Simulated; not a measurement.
Ru(C5H4Me)(CO)2(SH) (C8H8O2RuS), relaxed as a singlet with RKS PBE-D4/def2-SVP, starting from the GFN2-xTB geometry. Force threshold 0.03 eV/Å.

In the def2 sets Ru takes a core potential; there is no spin–orbit coupling.

Start:

```csv
atom,x (Å),y (Å),z (Å)
Ru1,0.0990,0.4029,-0.9222
C2,-0.1216,-0.4993,1.1790
C3,-0.9693,-0.0991,2.3423
C4,-0.4663,-1.4612,0.1859
C5,0.6946,-1.7328,-0.5920
C6,1.7406,-0.8943,-0.1250
C7,1.2258,-0.1167,0.9560
H8,-0.6577,0.8658,2.7384
H9,-0.8691,-0.8495,3.1302
H10,-2.0191,-0.0335,2.0600
H11,-1.3720,-2.0537,0.1890
H12,0.7990,-2.5313,-1.3160
H13,2.7803,-0.9541,-0.4210
H14,1.8195,0.4848,1.6322
C15,-0.7162,0.2167,-2.5714
O16,-1.2179,0.0705,-3.5894
C17,1.0765,1.8378,-1.5596
O18,1.7061,2.7158,-1.9368
S19,-1.6921,1.9062,-0.1746
H20,-1.8398,2.7250,-1.2050
```

```json
{"step": "1", "energy (eV)": "-25910.8330", "largest force component (eV/Å)": "1.984", "SCF passes": "26"}
{"step": "2", "energy (eV)": "-25911.0625", "largest force component (eV/Å)": "0.534", "SCF passes": "22"}
{"step": "3", "energy (eV)": "-25911.0719", "largest force component (eV/Å)": "0.400", "SCF passes": "23"}
{"step": "4", "energy (eV)": "-25911.0910", "largest force component (eV/Å)": "0.099", "SCF passes": "24"}
{"step": "5 (rejected)", "energy (eV)": "-25911.0893", "largest force component (eV/Å)": "0.153", "SCF passes": "23"}
{"step": "6", "energy (eV)": "-25911.0925", "largest force component (eV/Å)": "0.014", "SCF passes": "24"}
```

Force components are those of the run's own axes.

End:

Cartesian coordinates in Å:
```
Ru 0.095 0.385 -0.884
C -0.099 -0.570 1.240
C -0.988 -0.092 2.343
C -0.443 -1.537 0.230
C 0.715 -1.750 -0.605
C 1.767 -0.902 -0.126
C 1.260 -0.171 1.013
H -0.679 0.906 2.706
H -0.939 -0.801 3.197
H -2.042 -0.027 2.013
H -1.413 -2.038 0.134
H 0.785 -2.452 -1.444
H 2.786 -0.846 -0.529
H 1.817 0.557 1.615
C -0.752 0.184 -2.521
O -1.284 0.021 -3.544
C 1.090 1.818 -1.518
O 1.744 2.705 -1.892
S -1.647 1.904 -0.166
H -1.775 2.706 -1.261
```

By distances, no bond broke or formed. The bond that changes most is Ru1–C4, from 2.24 to 2.29 Å (atoms count from 1).

No frequencies were taken in this run, so the end may be a saddle point.

Hardware: 2 threads of AMD EPYC 7R13 on a shared host and a share (18 GiB) of an NVIDIA H100 80GB HBM3. Wall time 15 s, peak host memory 0.88 GiB.
